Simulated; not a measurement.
`[CH3][Sn]([F])([F])[I]` + `C#N` → `[CH3][Sn]([F])([F])[C]#N` + HI  (formal exchange of groups at the Sn–I bond)

Isolated molecules relaxed with PBE0-D4/def2-TZVP; ΔE leaves out vibrations. CCSD(T)/CBS is the MP2 limit (def2-TZVPP, def2-QZVPP) plus CCSD(T) − MP2 in def2-TZVPP, frozen cores. This one scheme is used for every species. DFT in def2-TZVPP. def2 core potentials past Kr. For I, Sn outer-core shells are correlated without core-valence functions, which leaves a few kJ/mol of doubt a bond.

```csv
species,revPBE energy (Eh)
`[CH3][Sn]([F])([F])[I]`,-751.84174
`C#N`,-93.43897
`[CH3][Sn]([F])([F])[C]#N`,-546.89288
HI,-298.34955
```

(1) Work out ΔE.

(2) What do rigid-rotor, harmonic-oscillator terms from PBE0-D4/def2-TZVP frequencies (298.15 K, 1 bar) make of the CCSD(T)/CBS value? (Best estimate.)

Largest T1 diagnostic among the species: 0.014.

## Answers

(1) ΔE = (-546.89288) + (-298.34955) − (-751.84174) − (-93.43897) = 0.03828 Eh = +100.5 kJ/mol. CCSD(T)/CBS gives +103.7 kJ/mol.

(2) Computed: ΔZPE = -10.2 kJ/mol, ΔH = +94.7 kJ/mol, ΔS = 2 J/(mol·K), ΔG = +94.0 kJ/mol. Modes under 50 cm⁻¹ make the entropy rough.

The D4 term adds +3.2 kJ/mol with B3LYP and +1.8 kJ/mol with PBE0; it sums over pairs of atoms, weighted by their polarisabilities, and B3LYP, whose exchange is more repulsive, gets the larger term. Leaving LDA and LC-ωPBE aside and taking each functional with its dispersion term where it has one, the values, not all of them listed here, spread over 11.4 kJ/mol, from B97M-V to BHLYP-D4. At CCSD(T), def2-SVP lies −10.3 kJ/mol from the extrapolated value and def2-TZVPP −16.6 kJ/mol.

B3LYP here is the variant with VWN-RPA as its local correlation; programs differ in this.

Wall times of runs on species here (2 to 9 atoms): CCSD(T)/def2-SVP single point (4 runs), 0.25 to 12 s each on 2 to 4 threads, plus one NVIDIA H100 GPU for one of the runs; PBE0-D4/def2-TZVP vibrational analysis (4 runs), 3.6 s to 2.1 min each on 2 to 4 threads, plus one NVIDIA H100 GPU for one of the runs. They ran on AMD EPYC 7R13 or Arm Neoverse V2 (where recorded). Some hosts and some GPUs were shared with other jobs. The program was a development build.
